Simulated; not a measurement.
All-electron atom: In2+ in [Kr] 4d10 5s0.5 6s0.5 (fractional occupations, a model configuration).

All-electron calculation, scalar-relativistic Kohn-Sham, AM05, spin-polarised, spherical densities, finite nucleus; open shells are filled with parallel spins first (spin-orbit coupling, left out, can overturn this in heavy ions); Fermi nuclear charge, rms radius 4.6156 fm. Program: a radial shooting solver on a logarithmic mesh with Libxc functionals.

Energy parts (Ry):
part                        energy
total                 -11750.71312
kinetic                12244.67479
electron-nucleus      -28351.53245
Hartree                 4664.09269
exchange-correlation    -307.94815

Orbitals (lengths in bohr, moments of r in powers of bohr; r(90%) holds 90 % of the orbital's charge):
| orbital | occ. | eigenvalue (Ry) | r(90%) | <1/r> | <r^2> |
|---|---|---|---|---|---|
| 1s up | 1 | -2039.050 | 0.0534 | 51.81 | 0.001196 |
| 1s down | 1 | -2039.048 | 0.0534 | 51.81 | 0.001196 |
| 2s up | 1 | -306.6640 | 0.199 | 11.81 | 0.01950 |
| 2s down | 1 | -306.6633 | 0.199 | 11.81 | 0.01950 |
| 2p up | 3 | -275.5218 | 0.183 | 11.37 | 0.01538 |
| 2p down | 3 | -275.5210 | 0.183 | 11.37 | 0.01538 |
| 3s up | 1 | -59.39177 | 0.514 | 4.176 | 0.1393 |
| 3s down | 1 | -59.39036 | 0.514 | 4.176 | 0.1393 |
| 3p up | 3 | -49.19361 | 0.522 | 3.979 | 0.1401 |
| 3p down | 3 | -49.19219 | 0.522 | 3.979 | 0.1401 |
| 3d up | 5 | -33.33233 | 0.512 | 3.753 | 0.1251 |
| 3d down | 5 | -33.33112 | 0.512 | 3.753 | 0.1251 |
| 4s up | 1 | -10.30192 | 1.23 | 1.635 | 0.8149 |
| 4s down | 1 | -10.29951 | 1.23 | 1.635 | 0.8143 |
| 4p up | 3 | -7.25816 | 1.36 | 1.478 | 0.9721 |
| 4p down | 3 | -7.25447 | 1.36 | 1.479 | 0.9701 |
| 4d up | 5 | -2.88213 | 1.81 | 1.150 | 1.605 |
| 4d down | 5 | -2.86949 | 1.80 | 1.155 | 1.587 |
| 5s up | 0.5 | -1.89246 | 3.32 | 0.5643 | 5.891 |
| 5s down | 0 | -1.84275 | 3.34 | 0.5631 | 5.943 |
| 6s up | 0.5 | -0.74638 | 7.18 | 0.2473 | 29.42 |

The highest occupied level is 6s up at -10.155 eV. The configuration is held as typed, so some empty levels lie below it. The density falls to 0.001 e/bohr^3 at r = 3.43 bohr.

Cost: the run behind this took 0.26 s (wall time) on one thread (processor not recorded).
